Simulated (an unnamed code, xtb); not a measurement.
# Ranking isomers of C3H3FN2Se

4 gas-phase structures of C3H3FN2Se, from a drawn sample of its isomers (lower ones may exist). Each was relaxed with GFN2-xTB:

A. `Cc1n[se]nc1F`, a singlet
B. `FCc1cn[se]n1`, a singlet
C. `Nc1c[se]nc1F`, a singlet
D. `Cc1nn[se]c1F`, a singlet

Problem. Estimate their order in r2SCAN-D4/def2-SVP energy at these geometries, lowest first.

Solution. Calculated order at r2SCAN-D4/def2-SVP: C (0.0), A (5.3), B (43.4), D (97.7) kJ/mol. CCSD(T)/def2-SVP + ΔMP2/def2-TZVPP after further relaxation puts A lowest instead.

Energies above the lowest of each column, in kJ/mol; the last columns are at B3LYP/def2-SVP geometries and were run for some of them only (a dash: not run or not comparable):

```csv
structure,GFN2-xTB,HF/STO-3G,r2SCAN-D4/def2-SVP,B3LYP/def2-SVP,CCSD(T)/def2-SVP + ΔMP2/def2-TZVPP
C,46.7,54.7,0.0,3.0,8.3
A,0.0,0.0,5.3,0.0,0.0
B,30.7,48.2,43.4,33.6,25.8
D,89.3,70.2,97.7,–,–
```

CCSD(T)/def2-SVP + ΔMP2/def2-TZVPP puts A lowest of those it was run on; r2SCAN-D4/def2-SVP picks C. CCSD(T)/def2-SVP + ΔMP2/def2-TZVPP orders those it was run on as A (0.0), C (8.3), B (25.8) kJ/mol. Flexible structures stand in one conformer each, not always the lowest. Frequencies (GFN2-xTB) were run for A, B, C alone. ΔMP2 is the change of the MP2 energy from the smaller to the larger basis.

Over these structures GFN2-xTB departs from r2SCAN-D4/def2-SVP by 20.8 kJ/mol on average once a common shift is removed. The r2SCAN-D4/def2-SVP energy: about 2.5 s on a shared host (unnamed code).

Hardware used for the timed runs behind this: 4 threads of Arm Neoverse V1. The machines were shared, and the unnamed code was a development build.
